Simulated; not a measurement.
Ideal-gas functions of `[OH][In]([Cl])[Cl]` at 500 K and 1 bar, from a frequency run at PBE0-D4/def2-TZVP.

Molar mass 202.73 g/mol, point group Cs (symmetry number 1), electronic degeneracy 1, moments of inertia 148.045, 283.4, 431.444 u Å². Harmonic wavenumbers (cm⁻¹, unscaled): 88, 112, 117, 313, 361, 394, 626, 854, 3874.

Use S(trans) = R[1.5 ln M + 2.5 ln T − 1.1517]; rotational temperatures θ = 24.2544 K / I; S(rot) = R[ln(√π/σ · √(T³/θAθBθC)) + 1.5]; for each mode x = 1.438777 ν̃/T, S = R[x/(eˣ − 1) − ln(1 − e⁻ˣ)] and H = RT x/(eˣ − 1); 1 cm⁻¹ = 0.0119627 kJ/mol; R = 8.31446 J/(mol·K).

Task: By hand: the entropy, in J/(mol·K).

Result: Translation 185.9. Rotation: θ = 0.1638, 0.0856, 0.0562 K, giving 124.4. Vibration, mode by mode: 19.76, 17.76, 17.41, 9.46, 8.36, 7.70, 4.46, 2.66, 0.00, in all 87.6. Electronic 0.0. Sum 397.9 J/(mol·K).

Task: By hand: H − E and G − E in kJ/mol, counted from the electronic energy.

Result: Zero-point energy ½ × 6739 × 0.0119627 = 40.3; thermal vibration 20.3; translation, rotation and pV give 4 RT = 16.6. H − E = 77.2 kJ/mol, and G − E = 77.2 − 500 × 397.9/1000 = -121.7 kJ/mol.

Vibration gives 22 % of the entropy, 54.9 J/(mol·K) of it from the modes under 150 cm⁻¹: soft modes count most, and the harmonic formula is weakest for them. The sum counts one conformer and one mirror image; others add a mixing term.

Wall times of runs on this molecule (5 atoms): PBE0-D4/def2-TZVP relaxation, 26 s; PBE0-D4/def2-TZVP vibrational analysis, 96 s. They ran on 2 threads (processor not recorded). The program was a development build.
